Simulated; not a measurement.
The numbers below are computed, except where a source is named.
Species: the fermium ion Fm3+. Configuration: [Rn] 5f10.5 7p0.5 (fractional occupations, a model configuration).

Code: a radial shooting solver on a logarithmic mesh with Libxc functionals. Model: Dirac Kohn-Sham, PBE, spin-unpolarised, spherical densities, finite nucleus; open shells fill j = l - 1/2 first; Fermi nuclear charge, rms radius 5.89 fm (estimated from 0.836 A^(1/3) + 0.57 fm).

Energy parts (Ry):
part                        energy
total                  -69758.5415
kinetic                 89779.9747
electron-nucleus      -183890.5630
Hartree                 25471.4152
exchange-correlation    -1119.3684

Orbitals (lengths in bohr, moments of r in powers of bohr; <r^-3> diverges for s and p1/2):
orbital  occ.  eigenvalue (Ry)      <r^2>      <r>   <1/r>  <r^-3>
1s1/2       2        -10449.40  0.0002052  0.01201   143.4       -
2s1/2       2        -2018.303   0.002977  0.04948   37.02       -
2p1/2       2        -1955.093   0.002004  0.03950   37.10       -
2p3/2       4        -1525.414   0.003160  0.05089   25.12   48060
3s1/2       2        -524.4822    0.01934   0.1294   13.32       -
3p1/2       2        -494.8591    0.01719   0.1208   13.26       -
3p3/2       4        -393.7157    0.02321   0.1412   10.07   12370
3d3/2       4        -347.0064    0.01722   0.1211   9.977    2221
3d5/2       6        -327.5713    0.01880   0.1270   9.396    1619
4s1/2       2        -141.6458    0.08817   0.2792   5.717       -
4p1/2       2        -127.8023    0.08689   0.2760   5.614       -
4p3/2       4        -100.3451     0.1125   0.3147   4.524    3419
4d3/2       4        -78.46339     0.1095   0.3084   4.352   586.6
4d5/2       6        -73.58802     0.1173   0.3195   4.147   414.9
4f5/2       6        -44.75654     0.1061   0.3022   3.909   107.6
4f7/2       8        -43.40237     0.1097   0.3075   3.832   99.51
5s1/2       2        -34.43627     0.3602   0.5674   2.596       -
5p1/2       2        -28.70259     0.3833   0.5841   2.486       -
5p3/2       4        -21.58706     0.4967   0.6651   2.069   880.9
5d3/2       4        -13.17674     0.5989   0.7262   1.851   129.9
5d5/2       6        -12.12038     0.6451   0.7537   1.769   90.08
5f5/2       6         -2.89647      1.281    1.033   1.281   13.10
5f7/2     4.5         -2.73966      1.358    1.062   1.245   11.76
6s1/2       2         -6.76993      1.703    1.235   1.094       -
6p1/2       2         -5.01628      2.077    1.361  0.9803       -
6p3/2       4         -3.83179      2.870    1.600  0.8066   138.3
6d3/2       0         -1.91660      5.493    2.196  0.5754   11.46
6d5/2       0         -1.82555      5.997    2.296  0.5479   7.714
6f5/2       0         -0.74283      24.20    4.648  0.2594  0.3908
6f7/2       0         -0.73808      24.64    4.691  0.2578  0.3824
7s1/2       0         -1.89932      9.323    2.898  0.4391       -
7p1/2     0.5         -1.49514      12.37    3.337  0.3793       -
7p3/2       0         -1.30488      15.82    3.777  0.3334   24.00

The highest occupied level is 7p1/2 at -20.342 eV. The configuration is held as typed, so some empty levels lie below it. Summed over all electrons, <r^2> = 52.59 bohr^2, which gives a Langevin (diamagnetic) susceptibility term of -41.7 x 10^-6 cm^3/mol. The density falls to 0.001 e/bohr^3 at r = 3.82 bohr.

Timing: the run behind this took 0.3 s of wall time on one thread (processor not recorded).
